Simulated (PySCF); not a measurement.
The aim was a calculation of C4H12Ge, charge +1, doublet, at a GFN2-xTB geometry (a state made from the parent by changing its charge; the spin is typed, not shown lowest) with PySCF with HF/6-31G.

PySCF was given this input:
```python
from pyscf import gto, scf

mol = gto.Mole()
mol.atom = '''
    C    -0.482053   -0.960098   -1.714252
    Ge   -0.000000   -0.000000    0.000000
    C     0.139800    1.926651   -0.601080
    C    -1.385825   -0.697506    1.298383
    C     1.728077   -0.269046    1.016950
    H    -1.456573   -0.643268   -2.075422
    H    -0.497909   -2.026494   -1.505527
    H     0.277744   -0.720833   -2.453556
    H     0.316699    2.538248    0.279643
    H    -0.799655    2.194757   -1.077160
    H     0.956756    2.054798   -1.305834
    H    -2.366905   -0.515818    0.867697
    H    -1.253687   -1.761889    1.472003
    H    -1.266488   -0.156604    2.233419
    H     1.788399   -1.317319    1.297297
    H     2.548115    0.004064    0.358187
    H     1.753504    0.350359    1.909253
'''
mol.basis = '6-31g'
mol.charge = 1
mol.spin = 1
mol.verbose = 4
mol.build()

mf = scf.UHF(mol)
mf.max_cycles = 200
mf.conv_tol = 1e-2
mf.kernel()
```

Output, abridged:

```
PySCF version 2.14.0

[INPUT] verbose = 4
[INPUT] num. atoms = 17
[INPUT] num. electrons = 67
[INPUT] charge = 1
[INPUT] spin (= nelec alpha-beta = 2S) = 1
[INPUT] symmetry False subgroup None
[INPUT] Mole.unit = angstrom
[INPUT] Symbol           X                Y                Z      unit          X                Y                Z       unit  Magmom
[INPUT]  1 C     -0.482053000000  -0.960098000000  -1.714252000000 AA   -0.910948147525  -1.814322272743  -3.239466788488 Bohr   0.0
[INPUT]  2 Ge     0.000000000000   0.000000000000   0.000000000000 AA    0.000000000000   0.000000000000   0.000000000000 Bohr   0.0
[INPUT]  3 C      0.139800000000   1.926651000000  -0.601080000000 AA    0.264183712214   3.640842727619  -1.135876578954 Bohr   0.0
[INPUT]  4 C     -1.385825000000  -0.697506000000   1.298383000000 AA   -2.618829706575  -1.318095310241   2.453588274791 Bohr   0.0
[INPUT]  5 C      1.728077000000  -0.269046000000   1.016950000000 AA    3.265592252160  -0.508423254910   1.921756982376 Bohr   0.0
[INPUT]  6 H     -1.456573000000  -0.643268000000  -2.075422000000 AA   -2.752524050436  -1.215600344697  -3.921979172897 Bohr   0.0
[INPUT]  7 H     -0.497909000000  -2.026494000000  -1.505527000000 AA   -0.940911644956  -3.829518653074  -2.845033703138 Bohr   0.0
[INPUT]  8 H      0.277744000000  -0.720833000000  -2.453556000000 AA    0.524860092741  -1.362176951549  -4.636548871283 Bohr   0.0
[INPUT]  9 H      0.316699000000   2.538248000000   0.279643000000 AA    0.598474373924   4.796593556225   0.528448682652 Bohr   0.0
[INPUT] 10 H     -0.799655000000   2.194757000000  -1.077160000000 AA   -1.511128944139   4.147489639972  -2.035537392337 Bohr   0.0
[INPUT] 11 H      0.956756000000   2.054798000000  -1.305834000000 AA    1.808006808034   3.883005461304  -2.467668624145 Bohr   0.0
[INPUT] 12 H     -2.366905000000  -0.515818000000   0.867697000000 AA   -4.472802212864  -0.974754750121   1.639709689107 Bohr   0.0
[INPUT] 13 H     -1.253687000000  -1.761889000000   1.472003000000 AA   -2.369125075928  -3.329487671884   2.781682524538 Bohr   0.0
[INPUT] 14 H     -1.266488000000  -0.156604000000   2.233419000000 AA   -2.393315460048  -0.295938670011   4.220550231400 Bohr   0.0
[INPUT] 15 H      1.788399000000  -1.317319000000   1.297297000000 AA    3.379584311446  -2.489372128686   2.451536032220 Bohr   0.0
[INPUT] 16 H      2.548115000000   0.004064000000   0.358187000000 AA    4.815239483896   0.007679846970   0.676875331380 Bohr   0.0
[INPUT] 17 H      1.753504000000   0.350359000000   1.909253000000 AA    3.313642318329   0.662082555276   3.607965272504 Bohr   0.0

nuclear repulsion = 391.13917053717
number of shells = 55
number of NR pGTOs = 226
number of NR cGTOs = 87
basis = 6-31g
ecp = {}

******** <class 'pyscf.scf.uhf.UHF'> ********
method = UHF
initial guess = minao
damping factor = 0
level_shift factor = 0
DIIS = <class 'pyscf.scf.diis.CDIIS'>
diis_start_cycle = 1
diis_space = 8
diis_damp = 0
SCF conv_tol = 0.01
SCF conv_tol_grad = None
SCF max_cycles = 50
direct_scf = True
direct_scf_tol = 1e-13
number electrons alpha = 34  beta = 33
<class 'pyscf.scf.uhf.UHF'> does not have attributes  max_cycles
Set gradient conv threshold to 0.1
init E= -2232.94317171379

cycle= 1 E= -2233.04447967685  delta_E= -0.101  |g|= 0.252  |ddm|= 2.27
cycle= 2 E= -2233.10191696417  delta_E= -0.0574  |g|= 0.0835  |ddm|= 0.487
cycle= 3 E= -2233.10733804631  delta_E= -0.00542  |g|= 0.0315  |ddm|= 0.118
Extra cycle  E= -2233.10833614799  delta_E= -0.000998  |g|= 0.0164  |ddm|= 0.051
converged SCF energy = -2233.10833614799  <S^2> = 0.77272711  2S+1 = 2.0225994
```

Task: Diagnose this run.

Result: mf.max_cycles is no attribute (max_cycle is), and conv_tol is loose. The run ends without an error, but with the wrong result: -2233.10834 Eh against -2233.10885 Eh for the correct input (0.323 kcal/mol). Signs: <S^2> 0.77 in place of 0.79. Mend: drop both lines.
```diff
 mf = scf.UHF(mol)
-mf.max_cycles = 200
-mf.conv_tol = 1e-2
 mf.kernel()
```
